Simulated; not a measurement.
`CC(=O)[Te][SiH3]` + `C[SiH2][GaH2]` → `C[SiH2][Te][SiH3]` + `C[C](=O)[GaH2]`  (redistribution)

Program: an electronic-structure code. Geometries: PBE0-D4/def2-TZVP. ΔE: electronic, gas phase. CCSD(T)/CBS is the MP2 limit (def2-TZVPP, def2-QZVPP) plus CCSD(T) − MP2 in def2-TZVPP, frozen cores. DFT in def2-TZVPP. B3LYP here is the variant with VWN-RPA as its local correlation; programs differ in this. def2 core potentials past Kr. For Ga, Te outer-core shells are correlated without core-valence functions, which leaves a few kJ/mol of doubt a bond. Scalar relativity is left out up to krypton. One conformer a species, not always the lowest.

| level | ΔE (kJ/mol) | difference from CCSD(T)/CBS |
| --- | --- | --- |
| PBE-D4 | -27.9 | 17.5 |
| r2SCAN-D4 | -33.4 | 12.0 |
| PBE0-D4 | -36.3 | 9.1 |
| B3LYP-D4 | -34.9 | 10.5 |
| ωB97X-V | -44.8 | 0.6 |
| ωB97M-V | -47.0 | -1.6 |
| B2PLYP | -39.9 | 5.5 |
| PBE | -27.5 | 17.9 |
| r2SCAN | -33.3 | 12.1 |
| PBE0 | -35.8 | 9.6 |
| B3LYP | -34.3 | 11.1 |
| HF/def2-TZVPP | -55.0 | -9.6 |
| MP2/def2-TZVPP | -48.2 | -2.8 |
| SCS-MP2/def2-TZVPP | -46.6 | -1.2 |
| CCSD/def2-TZVPP | -45.1 | 0.3 |
| CCSD(T)/def2-TZVPP | -42.0 | 3.4 |
| HF/def2-QZVPP | -55.4 | -10.0 |
| MP2/def2-QZVPP | -50.3 | -4.9 |
| SCS-MP2/def2-QZVPP | -49.0 | -3.6 |
| HF/CBS(def2) | -55.4 | -10.0 |
| MP2/CBS(def2) | -51.6 | -6.2 |
| CCSD/CBS(def2) | -48.5 | -3.1 |
| CCSD(T)/CBS | -45.4 | 0 |

Largest T1 diagnostic among the species: 0.017.

From PBE to PBE0 (25 % exact exchange), in def2-TZVPP and without D4, ΔE moves by −8.3 kJ/mol. In def2-TZVPP, CCSD(T) changes the Hartree–Fock value by +12.9 kJ/mol (the triples alone add +3.0 kJ/mol) and MP2 changes it by +6.8 kJ/mol.

CCSD(T)/CBS has its own doubt, a few kJ/mol and more with outer-core shells, so smaller differences from it don't rank the levels.

Wall times of runs on species here (9 to 12 atoms): PBE-D4/def2-TZVPP single point (4 runs), 2.8 to 3.9 s each; B3LYP-D4/def2-TZVPP single point (4 runs), 5.5 to 7.5 s each; wB97X-V/def2-TZVPP single point (4 runs), 9 to 13 s each; wB97M-V/def2-TZVPP single point (4 runs), 14 to 19 s each; PBE0-D4/def2-TZVP relaxation (4 runs), 54 s to 2.5 min each; CCSD(T)/def2-TZVPP single point (4 runs), 2.2 to 5.8 min each. They ran on 2 to 4 threads of Arm Neoverse V1 or Arm Neoverse V2 (where recorded). Some hosts were shared, so the times are rough. The program was a development build.
